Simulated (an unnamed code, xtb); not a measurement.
## Two structures of C3H3FLi−

Structure X: a singlet given by its coordinates. Structure Y: a singlet given by its coordinates. Both are isolated ions in the gas phase, relaxed with r2SCAN-D4/def2-SVPD.

X (Å):

```xyz
8

C    -1.4593    1.6990   -0.8063
C    -1.8625    2.3450    0.3431
C    -1.0835    1.0927   -1.8483
F    -0.3602   -0.9544    1.7589
Li   -0.9263    0.3444    0.8723
H    -2.9312    2.3781    0.5901
H    -1.2696    3.1894    0.7171
H    -0.6039    0.1487   -2.0928
```

Close contacts (Å): C1–C2 1.38, C1–C3 1.26, C1–Li5 2.22, C2–Li5 2.27, F4–Li5 1.67, C2–H6 1.10, C2–H7 1.10, C3–H8 1.09.

Y (Å):

```xyz
8

C    -1.5188    3.0053    0.0340
C    -0.9610    1.8388   -0.3253
C    -0.5154    0.6529   -0.6047
F    -2.6099   -2.0571    0.9780
Li   -1.7342   -0.7927    0.3119
H    -2.2984    3.4784   -0.5739
H    -1.2126    3.5293    0.9465
H     0.3806    0.5756   -1.2421
```

Close contacts (Å): C1–C2 1.34, C2–C3 1.30, C3–Li5 2.10, F4–Li5 1.68, C1–H6 1.10, C1–H7 1.10, C3–H8 1.10.

**Question.** Estimate E(Y) − E(X) at the level CCSD(T)/def2-SVPD + ΔMP2/def2-TZVPPD.

**Answer.** Calculated at CCSD(T)/def2-SVPD + ΔMP2/def2-TZVPPD: E(Y) − E(X) = −28.0 kJ/mol, so structure Y lies lower.

The same difference at several levels:

```tsv
level	geometry	E(Y) − E(X) (kJ/mol)	departure from the last row (kJ/mol)	job, with rough time for the two
r2SCAN-D4/def2-SVPD	r2SCAN-D4/def2-SVPD	−27.8	+0.2	optimisation, 5.8 min
HF/def2-SVPD	r2SCAN-D4/def2-SVPD	−44.9	−16.9	part of the CCSD(T) run
MP2/def2-SVPD	r2SCAN-D4/def2-SVPD	−21.8	+6.2	part of the CCSD(T) run
CCSD(T)/def2-SVPD	r2SCAN-D4/def2-SVPD	−30.3	−2.3	single point
CCSD(T)/def2-SVPD + ΔMP2/def2-TZVPPD	r2SCAN-D4/def2-SVPD	−28.0		single point, 2.5 min
```

None of the levels shown reverses the order. The largest departure from CCSD(T)/def2-SVPD + ΔMP2/def2-TZVPPD is that of HF/def2-SVPD, 16.9 kJ/mol. Levels run at GFN2-xTB geometries aren't shown. The last row adds to CCSD(T) the change of the MP2 difference between the two basis sets, here +2.3 kJ/mol.

With harmonic frequencies from r2SCAN-D4/def2-SVPD (ideal gas, rigid rotor, one conformer each, 298.15 K, 1 atm): on the last row, ΔE + ΔZPE = −26.0 kJ/mol. A mode under 50 cm⁻¹ makes harmonic enthalpies and free energies unreliable, so none is given.

The correlated steps freeze 4 core orbitals; the last core shell of Li is correlated, in a basis made for valence electrons. Programs: unnamed code; the last row on 2 threads of AMD EPYC (Zen 3) on a shared host.
